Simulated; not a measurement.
All-electron atom: neutral americium in [Rn] 5f7 6d2 (not the ground configuration).

Method: scalar-relativistic Kohn-Sham, PBE, spin-polarised, spherical densities, finite nucleus; open shells are filled with parallel spins first (spin-orbit coupling, left out, can overturn this in heavy ions); Fermi nuclear charge, rms radius 5.9048 fm; computed with a radial shooting solver on a logarithmic mesh with Libxc functionals.

Energy parts (Ry):
| part | energy |
|---|---|
| total | -60732.3302 |
| kinetic | 72312.3505 |
| electron-nucleus | -154569.9992 |
| Hartree | 22526.4331 |
| exchange-correlation | -1001.1146 |

Orbitals (lengths in bohr, moments of r in powers of bohr; r(max) is where P^2 peaks):
\begin{tabular}{lrrr}
orbital & occ. & eigenvalue (Ry) & r(max) \\ \hline
1s down & 1 & -9216.582 & 0.007663 \\
1s up & 1 & -9216.581 & 0.007663 \\
2s up & 1 & -1744.738 & 0.04596 \\
2s down & 1 & -1744.735 & 0.04596 \\
2p up & 3 & -1433.786 & 0.03962 \\
2p down & 3 & -1433.784 & 0.03962 \\
3s up & 1 & -444.9731 & 0.1303 \\
3s down & 1 & -444.9209 & 0.1303 \\
3p up & 3 & -359.2755 & 0.1339 \\
3p down & 3 & -359.2207 & 0.1338 \\
3d up & 5 & -288.3027 & 0.1096 \\
3d down & 5 & -288.2596 & 0.1096 \\
4s up & 1 & -115.3482 & 0.2897 \\
4s down & 1 & -115.3141 & 0.2897 \\
4p up & 3 & -87.37133 & 0.3110 \\
4p down & 3 & -87.34324 & 0.3111 \\
4d up & 5 & -60.40044 & 0.3138 \\
4d down & 5 & -60.36927 & 0.3138 \\
4f up & 7 & -32.28734 & 0.2708 \\
4f down & 7 & -32.23720 & 0.2709 \\
5s up & 1 & -25.85003 & 0.5973 \\
5s down & 1 & -25.68117 & 0.5963 \\
5p up & 3 & -17.08510 & 0.6652 \\
5p down & 3 & -16.86289 & 0.6637 \\
5d up & 5 & -8.16869 & 0.7480 \\
5d down & 5 & -7.89541 & 0.7451 \\
6s up & 1 & -3.72741 & 1.264 \\
6s down & 1 & -3.43866 & 1.268 \\
6p up & 3 & -1.67598 & 1.527 \\
6p down & 3 & -1.43870 & 1.540 \\
5f up & 7 & -0.19526 & 0.9578 \\
6d up & 2 & -0.08848 & 2.482 \\
\end{tabular}

The highest occupied level is 6d up at -1.204 eV. The electron density at the nucleus is 8.752e+06 e/bohr^3 (large components only). The spin density at the nucleus is -34.30 e/bohr^3 (1s 0.05, 2s -2.83, 3s -18.99, 4s 18.73, 5s -76.19, 6s 44.94). Spin moment in Bohr magnetons: 9. Summed over all electrons, <r^2> = 97.67 bohr^2, which gives a Langevin (diamagnetic) susceptibility term of -77.4 x 10^-6 cm^3/mol.

Timing: the run behind this needed 0.48 s of wall time on one thread (processor not recorded).
